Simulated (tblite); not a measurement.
Compound: C5H9ClOSi.
Cartesian coordinates in Å at the GFN2-xTB level; atoms count from 1:
```xyz
17
C5H9ClOSi angstrom
C      3.587    0.030    0.092
C      2.544   -0.478    0.406
Si     0.938   -1.251    0.913
Cl     1.002   -1.485    2.929
C     -0.513   -0.067    0.470
C     -0.074    1.367    0.174
O     -1.117   -0.705   -0.651
C     -2.374   -0.200   -1.020
H      4.502    0.471   -0.185
H      0.756   -2.542    0.263
H     -1.249   -0.038    1.293
H     -0.930    2.019    0.006
H      0.560    1.384   -0.709
H      0.491    1.757    1.017
H     -2.300    0.793   -1.477
H     -2.782   -0.897   -1.751
H     -3.047   -0.144   -0.155
```

Calculated harmonic vibrations of the isolated species, GFN2-xTB (tblite), most abundant isotopes, no scaling. The method is semi-empirical: single wavenumbers can be off by several per cent or more. Modes of hydrogen on silicon can be 10 to 20 % off. One conformer, not necessarily the lowest. The optimisation stopped once no atom felt more than 0.01 eV/Å.

Lowest wavenumbers of the output (negative numbers stand for imaginary wavenumbers):
```
mode    cm-1
  1     -20.4
  2      69.2
  3      90.7
  4     105.6
  5     120.4
  6     182.7
  7     202.4
  8     226.7
  9     256.7
 10     283.1
```

Task: Is this structure a minimum?

Result: Not by this Hessian. 1 mode is imaginary beyond 20i (20i cm⁻¹), so at this level the point lies at or near a first-order saddle. The curvature is small, so loose convergence or finite differences may be the whole cause.

Task: Which atoms move in the imaginary mode?

Result: 20i: C6 (methyl carbon) 26 %, C8 (methoxy carbon) 13 %, C1 (terminal alkyne carbon) 11 %, Cl4 (silicon-bound chlorine) 10 %. These are shares of the mass-weighted motion.

Task: What is the remedy?

Result: Step along that mode in both directions, optimise again with tighter thresholds and repeat the frequencies. The zero-point energy of this point (78.0 kcal/mol) counts the 44 real modes alone, and thermal corrections from it aren't those of a minimum.

Timing: the GFN2-xTB harmonic vibrations run behind this (17 atoms in its input) took 0.59 s of wall time on one thread of Arm Neoverse V2, with a peak memory of 0.18 GiB. The host was shared, so the time is rough.
